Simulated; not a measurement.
Reactions of `C[B]1[O][GeH2]1`.

Isolated molecules relaxed with PBE0-D4/def2-TZVP; ΔE leaves out vibrations. CCSD(T)/CBS is the MP2 limit (def2-TZVPP, def2-QZVPP) plus CCSD(T) − MP2 in def2-TZVPP, frozen cores. This one scheme is used for every species, atoms too. Functionals use def2-TZVPP. Open shells (•) are unrestricted, without spin–orbit coupling. Spin–orbit coupling would lower the free atoms: a little for B, C, O; clearly for Ge. Bonds to Ge are less sure, by a few kJ/mol each and by 10 to 20 or more in all where they break to atoms, as the def2 sets lack core-valence functions. Scalar relativity is left out up to krypton. One conformer a species, not always the lowest.

```csv
reaction,ωB97X-V (kJ/mol)
`C[B]1[O][GeH2]1` → `[BH]1[O][GeH2]1` + `[CH2]` (triplet),505
`C[B]1[O][GeH2]1` → B• + C• + Ge• + 5 H• + O•,3278
`C[B]1[O][GeH2]1` → `[BH2][GeH2][CH]=O`,257
`C[B]1[O][GeH2]1` → `B1[CH2][GeH2][O]1`,-52
`C[B]1[O][GeH2]1` → `O=C[BH][GeH3]`,229
`C[B]1[O][GeH2]1` + `[OH][Ge]([OH])([Cl])[Cl]` → `[BH]1[O][GeH2]1` + `C[O][Ge]([OH])([Cl])[Cl]`,107
`C[B]1[O][GeH2]1` + H₂ → `[BH]1[O][GeH2]1` + CH₄,-10
`C[B]1[O][GeH2]1` + `CNCO` → `CN(C)CO` + `[BH]1[O][GeH2]1`,74
`C[B]1[O][GeH2]1` + SiH₄ → `[SiH3][B]1[O][GeH2]1` + CH₄,15
`C[B]1[O][GeH2]1` + `O[SiH2]B(O)F` → `CO[SiH2]B(O)F` + `[BH]1[O][GeH2]1`,100
```

Question: Give the CCSD(T)/CBS values in the same order. (Estimate.)

Answer: the program gave: 495, 3273, 268, -45, 241, 112, -8, 76, 11, 106 kJ/mol.

Largest T1 diagnostic: 0.018, for `O=C[BH][GeH3]`.

Wall times of runs on species here (2 to 14 atoms): PBE0-D4/def2-TZVPP single point (16 runs), 0.05 to 6.5 s each on 2 to 4 threads, plus one NVIDIA H100 GPU for one of the runs; CCSD(T)/def2-TZVPP single point (16 runs), 0.1 s to 6 min each on 2 to 4 threads, plus one NVIDIA H100 GPU for one of the runs. They ran on various AMD EPYC, Arm Neoverse and Intel Xeon processors (where recorded). Some hosts and some GPUs were shared, so the times are rough. The program was a development build.
